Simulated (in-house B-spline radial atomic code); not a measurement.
The outermost shell (largest non-relativistic mean radius) with and without relativity; Dirac values are averaged over j. Computed with a B-spline radial code for spherical atoms: non-relativistic Hartree-Fock and Dirac-Hartree-Fock, averages of the configuration (point nuclei without relativity, finite nuclei with it).

For ions that NIST doesn't list, the configuration is carried over from the isoelectronic series.

```
ion           configuration  outermost shell  radius non-relativistic (bohr)  radius Dirac (bohr)  radius change (%)  level non-relativistic (eV)  level Dirac (eV)  spin-orbit splitting (eV)
 N+            [He] 2s2 2p2               2p                           1.256               1.2559         -0.0057334                      -29.167           -29.161                   0.021861
 O+            [He] 2s2 2p3               2p                          1.0965               1.0964          -0.011061                      -33.857           -33.849                   0.042834
Al+                [Ne] 3s2               3s                          2.4297               2.4253           -0.18155                      -17.750           -17.782                          -
Cl+            [Ne] 3s2 3p4                ?                               ?                    ?                  ?                            ?                 ?                          ?
Ti+            [Ar] 3d2 4s1                ?                               ?                    ?                  ?                            ?                 ?                          ?
Cr+                [Ar] 3d5               3d                          1.3588               1.3667            0.58199                      -16.139           -16.018                     0.0815
Fe+            [Ar] 3d6 4s1               4s                          2.8775               2.8469             -1.064                      -14.824               -15                          -
Cu+               [Ar] 3d10               3d                         0.97763              0.98284            0.53254                      -22.045           -21.846                    0.36019
Re+       [Xe] 4f14 5d5 6s1               6s                          3.3402               3.0057            -10.015                      -13.056            -14.88                          -
Np+        [Rn] 5f4 6d1 7s1               7s                          4.5001               3.8993             -13.35                       -9.569           -11.254                          -
Sg+       [Rn] 5f14 6d3 7s2                ?                               ?                    ?                  ?                            ?                 ?                          ?
Rg+       [Rn] 5f14 6d9 7s1               7s                          3.3524               2.4506            -26.901                      -13.058           -20.358                          -
Lv+  [Rn] 5f14 6d10 7s2 7p3               7p                          2.9952               2.7876            -6.9289                      -15.263            -16.56                     8.4458
Og+  [Rn] 5f14 6d10 7s2 7p5               7p                           2.695               2.5169            -6.6109                      -18.202           -20.041                      12.17
```

Question: Fill in the row of Cl+.

Answer: outermost shell: 3p; radius non-relativistic (bohr): 1.7126; radius Dirac (bohr): 1.7118; radius change (%): -0.046966; level non-relativistic (eV): -25.157; level Dirac (eV): -25.144; spin-orbit splitting (eV): 0.15055.

Question: Fill in the row of Ti+.

Answer: outermost shell: 4s; radius non-relativistic (bohr): 3.3466; radius Dirac (bohr): 3.3257; radius change (%): -0.624; level non-relativistic (eV): -12.699; level Dirac (eV): -12.785.

Question: Fill in the row of Sg+.

Answer: outermost shell: 7s; radius non-relativistic (bohr): 3.5783; radius Dirac (bohr): 2.8863; radius change (%): -19.339; level non-relativistic (eV): -12.412; level Dirac (eV): -16.24.

Timing: 28 timed runs behind this needed 0.03 to 3.8 s of wall time each (median 0.54 s), on one thread (processor not recorded).
